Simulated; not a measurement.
Consider the redistribution: `N[SiH](F)[CH2][AlH2]` + `BC(F)Cl` → `B[C@@H](F)[Si@@H](N)F` + `[AlH2][CH2]Cl`.

Calculated with an electronic-structure code (gas phase, PBE0-D4/def2-TZVP geometries, no zero-point term in ΔE). CBS: MP2 limit from def2 TZ/QZ plus the TZ coupled-cluster correction, frozen cores. Functionals use def2-TZVPP. B3LYP here is the variant with VWN-RPA as its local correlation; programs differ in this. Each species was taken in one conformer, which may not be the lowest. Close contacts that the SMILES don't draw, and that count in the energies: Al···F 2.03 Å in `N[SiH](F)[CH2][AlH2]`; Cl···B 2.15 Å in `BC(F)Cl`.

(1) Is it downhill or uphill in electronic energy at CCSD(T)/CBS, and by how much? (An estimate is asked.)

(2) What do these levels give: ωB97M-V, r2SCAN, B3LYP, CCSD(T)/def2-TZVPP, SCS-MP2/def2-QZVPP, HF/CBS(def2)? (Best estimate.)

Largest T1 diagnostic among the species: 0.012.

## Answers

(1) The calculation gave: Uphill: ΔE = +17.0 kcal/mol.

(2) The program gave: ωB97M-V 17.9, r2SCAN 20.2, B3LYP 14.5, CCSD(T)/def2-TZVPP 17.6, SCS-MP2/def2-QZVPP 16.2, HF/CBS(def2) 8.4 kcal/mol.

From PBE to PBE0 (25 % exact exchange), in def2-TZVPP and without D4, ΔE moves by −1.0 kcal/mol. In def2-TZVPP, CCSD(T) changes the Hartree–Fock value by +9.3 kcal/mol (the triples alone add +2.0 kcal/mol) and MP2 changes it by +10.8 kcal/mol.

Wall times of runs on species here (7 to 12 atoms): PBE0-D4/def2-TZVPP single point (4 runs), 1.3 to 7 s each; wB97M-V/def2-TZVPP single point (4 runs), 4.3 to 15 s each; PBE0-D4/def2-TZVP relaxation (4 runs), 14 to 60 s each; PBE0-D4/def2-TZVP vibrational analysis (3 runs), 61 s to 3.5 min each. They ran on 2 to 4 threads of AMD EPYC 9R45 or Arm Neoverse V1 (where recorded). Some hosts were shared with other jobs. The program was a development build.
